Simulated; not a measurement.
One geometry of trans-V(NH3)2(ox)2 (C4H6N2O8V), several levels of theory.

```yaml
crystal:
  periodic: [false, false, false]
  atoms:
    - {symbol: C, position_ang: [2.456143, 1.341993, 0.010235]}
    - {symbol: C, position_ang: [1.341296, 2.458622, 0.019078]}
    - {symbol: C, position_ang: [-2.454452, -1.347019, -0.013591]}
    - {symbol: C, position_ang: [-1.334683, -2.459212, -0.013437]}
    - {symbol: N, position_ang: [0.002417, -0.015424, 2.138000]}
    - {symbol: N, position_ang: [-0.008051, 0.019673, -2.139795]}
    - {symbol: O, position_ang: [1.875945, 0.146076, -0.000220]}
    - {symbol: O, position_ang: [3.630136, 1.581314, 0.012791]}
    - {symbol: O, position_ang: [1.581241, 3.632258, 0.024450]}
    - {symbol: O, position_ang: [0.144387, 1.879026, 0.023811]}
    - {symbol: O, position_ang: [-1.877585, -0.148496, -0.012885]}
    - {symbol: O, position_ang: [-3.627589, -1.589514, -0.014299]}
    - {symbol: O, position_ang: [-1.571374, -3.633670, -0.016135]}
    - {symbol: O, position_ang: [-0.140149, -1.876158, -0.012272]}
    - {symbol: V, position_ang: [-0.001886, 0.002751, -0.000947]}
    - {symbol: H, position_ang: [-0.684931, -0.663842, 2.528174]}
    - {symbol: H, position_ang: [-0.210574, 0.915304, 2.506390]}
    - {symbol: H, position_ang: [0.921531, -0.294133, 2.491315]}
    - {symbol: H, position_ang: [0.187015, -0.916091, -2.505354]}
    - {symbol: H, position_ang: [0.693124, 0.651928, -2.531823]}
    - {symbol: H, position_ang: [-0.921950, 0.314623, -2.493497]}
basis:
  gaussian: {orbitals: STO-3G}
magnetization: {spin_polarized: true, initial_magnetization: 1}
hamiltonian: {xc: hf}
scf: {omitted_lower_state_checks: [starts]}
output: {orbitals: {seedname: orbitals}}
```

The file start.molden holds the orbitals of an earlier run on this structure, at another level or in another basis.

```sh
$ dft run in.yaml --threads 2 --pin off --events-out ev --progress --plain --max-ram 32768MiB --backend cuda --devices 0, --max-vram 18GiB
```

It prints (some lines left out):

```
Functional definition: HF
1387 factors; integrals over basis functions are off by at most 1.3e-4 eV
mean field evaluation 1: about -48523.8799 eV, gradient 6.9e1 eV
mean field evaluation 2: about -48524.5934 eV, gradient 6.9e1 eV
mean field evaluation 4: about -48551.0919 eV, gradient 3.4e1 eV
mean field evaluation 8: about -48564.6684 eV, gradient 8.8e-1 eV
mean field evaluation 16: about -48564.6889 eV, gradient 1.4e-1 eV
mean field evaluation 32: about -48565.1863 eV, gradient 2.9e-3 eV
mean field -48565.18627521 eV, -1784.7376769482 hartree, gradient 1.6e-5 eV, S^2 1.488274; 0 other end points of the search recorded, 0 dependent functions left out
reference -48565.18627521 eV, -1784.7376769482 hartree; 66, 65 occupied and 28, 29 virtual orbitals, 1387 factors
Total energy: -48565.18627521 eV, -1784.7376769482 hartree
Checks for a lower state left out: starts
```

Run time 14 s (2 threads of AMD EPYC 7R13 on a shared host and a share (18 GiB) of an NVIDIA H100 80GB HBM3), peak host memory 0.76 GiB.

First input, but with `gaussian: {orbitals: def2-TZVP, initial_orbitals: start.molden}`, `correlation: {method: mp2}` and without the key `hamiltonian` (abridged; 23 s):

```
Functional definition: HF
mean field -49148.74937293 eV, -1806.1832252362 hartree, gradient 4.7e-6 eV, S^2 0.758697
19 core orbitals not correlated: weight in the atoms' cores, before any rotation towards them, 1.000 or more for the frozen orbitals, at most 0.000 for the correlated occupied ones
second order -90.11048448 eV of doubles, -0.00000000 eV of singles
Total energy: -49238.85985741 eV, -1809.4947244619 hartree
Checks for a lower state left out: starts
```

Geometry: r2SCAN-D4/def2-SVP.

Correlated methods freeze 19 core orbitals; core or outer-core shells of V are correlated, in sets that lack core-valence functions. At HF/STO-3G the charge 0 doublet is spin-contaminated (final ⟨S²⟩ up to 1.49, 0.75 for a pure state).
